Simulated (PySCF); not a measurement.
Fill in the blanks.

C2H10AsNSi.
SMILES: `N[SiH2][AsH]CC`

Conformer (atom-mapped SMILES and torsion angles): `[CH3:1][CH2:2][AsH:3][SiH2:4][NH2:5]`: C1–C2–As3–Si4 -50°, C2–As3–Si4–N5 -169°, H–N5–Si4–As3 46°, H–N5–Si4–As3 -169°.

| property | level | value |
| --- | --- | --- |
| point group | PBE0-D3(BJ)/def2-SVP | C1 |
| rotational constants A, B, C | PBE0-D3(BJ)/def2-SVP | ? |
| dipole moment | B3LYP/def2-SVPD | 0.84 D |
| HOMO energy | B3LYP/def2-SVPD | -6.53 eV |
| LUMO energy | B3LYP/def2-SVPD | ? |
| lowest singlet excitation | TDDFT B3LYP/def2-SVPD | ? |
| strongest line among the 6 lowest singlet transitions | TDDFT B3LYP/def2-SVPD | ? |
| static isotropic polarisability | B3LYP/def2-SVPD | 96.8 au |
| electronic spatial extent ⟨r²⟩ about the centre of nuclear charge | B3LYP/def2-SVPD | 1060 bohr² |

Gas-phase values; electronic properties from PySCF, density fitting. One conformer (not necessarily the lowest) at the PBE0-D3(BJ)/def2-SVP geometry, without solvent, vibrations or thermal averaging. The calculation is non-relativistic and has no spin–orbit coupling, an omission that weighs most on arsenic.

Q: Give the LUMO energy.

A: -0.31 eV.

Q: Give the lowest singlet excitation.

A: 5.45 eV (228 nm, f = 0.050).

Q: Give the rotational constants A, B, C.

A: 3.686, 1.526, 1.147 GHz.

Q: Give the strongest line among the 6 lowest singlet transitions.

A: S5 at 6.39 eV (194 nm, f = 0.109).

The rotational constants make it an asymmetric top with κ = (2B − A − C)/(A − C) = -0.70, nearer the prolate limit (−1). The polarisability is 14.35 Å³ as a volume (1 au = 0.148185 Å³), or 1.27 au for each of the 76 electrons. In wavenumbers S1 is 43900 cm⁻¹ (1 eV = 8065.54 cm⁻¹). No computed singlet falls in the visible range (750 to 380 nm, 1.65 to 3.26 eV); S1 lies 2.19 eV above its blue end.

Wall time of the runs with 15 atoms in the input: TDDFT B3LYP/def2-SVPD, 27 s; PBE0-D3(BJ)/def2-SVP geometry optimisation, 60 s. They ran on one thread (processor not recorded). Each time covers all that its run computed.
